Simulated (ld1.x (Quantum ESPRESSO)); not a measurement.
**Scattering properties, PAW potential for Ta (Z = 73)**

Ta, PAW, made with ld1.x (Quantum ESPRESSO) 7.5 (PBEsol, scalar-relativistic). Core [Kr] 4d10 4f14, reference 5s2 5p6 5d3 6s2 6p0. Waves: 5s (bound): rcut 1.80, rcutus 1.95 bohr; 6s (bound): rcut 1.80, rcutus 1.95 bohr; 5p (bound): rcut 1.70, rcutus 1.85 bohr; 6p (bound, empty): rcut 1.70, rcutus 1.85 bohr; 5d (bound): rcut 2.35, rcutus 2.85 bohr; 5d channel at 0.5 Ry: rcut 2.35, rcutus 2.85 bohr; 5f channel at -0.1 Ry: rcut 1.85, rcutus 2.16 bohr; 5f channel at 2.15 Ry: rcut 1.85, rcutus 2.16 bohr. Local part: all-electron potential smoothed inside 2.40 bohr (lloc = -1). Core correction: Bessel-smoothed model core inside 1.75 bohr. Augmentation charge: PSQ, inside the norm-conserving radii.

The phase is arctan(r·u′/u) with u = r·R(r), unwrapped; energies in Ry, scanned from -7 to 5 Ry. A pole is an energy at which the radial function vanishes at the test radius. The pseudo phase is shifted by a multiple of π to meet the all-electron one at the reference energy, and phase errors are pseudo minus all-electron; the curves can meet again beyond the range given. Levels narrower than the energy grid can be missing from the lists of poles. n/a: not evaluated, since a narrow level or a reset projector energy made the automatic matching unsafe.

| channel | radius (bohr) | reference energy (Ry) | poles, all-electron | poles, pseudo | unbroken range about the reference energy with phases within 0.05 rad | phase error 1 Ry above the reference energy (rad) |
| --- | --- | --- | --- | --- | --- | --- |
| s | 3.09 | -0.40 | 1.04 | 1.03 | n/a | n/a |
| p | 3.09 | -0.10 | -2.87, 2.28 | -2.87, 2.28 | the whole range | -0.000 |
| d | 3.09 | -0.27 | 0.10, 4.52 | 0.10, 3.71 | below 1.6 | -0.000 |
| f | 3.09 | -0.10 | 2.88 | 2.96 | n/a | n/a |

Phases in the d channel:

```
E (Ry)  all-electron  pseudo
 -7.00         1.448   1.447
 -6.48         1.443   1.442
 -5.96         1.437   1.437
 -5.44         1.431   1.430
 -4.92         1.423   1.423
 -4.40         1.415   1.414
 -3.88         1.404   1.403
 -3.36         1.391   1.390
 -2.84         1.373   1.373
 -2.32         1.350   1.349
 -1.80         1.314   1.313
 -1.28         1.248   1.247
 -0.76         1.047   1.046
 -0.24        -1.061  -1.061
  0.28        -1.661  -1.661
  0.80        -1.827  -1.827
  1.32        -2.054  -2.062
  1.84        -2.811  -2.955
  2.36        -4.101  -4.239
  2.88        -4.459  -4.542
  3.40        -4.588  -4.663
  3.92        -4.658  -4.743
  4.44        -4.706  -4.819
  4.96        -4.746  -4.923
```

Timing: the run behind this took 6.5 s of wall time on one thread (processor not recorded).
